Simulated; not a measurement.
Values are calculated unless marked as measured or tabulated.
Species: Pu II. Configuration: [Rn] 5f6 7s0.5 6d0.5 (fractional occupations, a model configuration).

Level of theory: scalar-relativistic Kohn-Sham, r2SCAN, spin-unpolarised, spherical densities, finite nucleus; meta-GGA in the generalised Kohn-Sham scheme; Fermi nuclear charge, rms radius 5.8948 fm (a radial shooting solver on a logarithmic mesh with Libxc functionals).

Energy parts (hartree):
| part | energy |
|---|---|
| total | -29552.3438 |
| kinetic | 35024.8006 |
| electron-nucleus | -75039.8374 |
| Hartree | 10953.4965 |
| exchange-correlation | -490.8035 |

Orbitals (lengths in bohr, moments of r in powers of bohr):
| orbital | occ. | eigenvalue (hartree) | <r^2> |
|---|---|---|---|
| 1s | 2 | -4495.039 | 0.0002464 |
| 2s | 2 | -848.9587 | 0.003668 |
| 2p | 6 | -700.3218 | 0.003317 |
| 3s | 2 | -216.5226 | 0.02347 |
| 3p | 6 | -175.3302 | 0.02538 |
| 3d | 10 | -140.5785 | 0.02120 |
| 4s | 2 | -56.29929 | 0.1078 |
| 4p | 6 | -42.80733 | 0.1263 |
| 4d | 10 | -29.53376 | 0.1377 |
| 4f | 14 | -15.63803 | 0.1355 |
| 5s | 2 | -12.75761 | 0.4595 |
| 5p | 6 | -8.55637 | 0.5845 |
| 5d | 10 | -4.17784 | 0.8091 |
| 5f | 6 | -0.27055 | 2.579 |
| 6s | 2 | -2.04797 | 2.273 |
| 6p | 6 | -1.06027 | 3.542 |
| 6d | 0.5 | -0.22930 | 11.65 |
| 7s | 0.5 | -0.30498 | 16.81 |

The highest occupied level is 6d at -6.240 eV. The electron density at the nucleus is 8.022e+06 e/bohr^3 (large components only).

The run behind this took 0.13 s of wall time on one thread (processor not recorded).
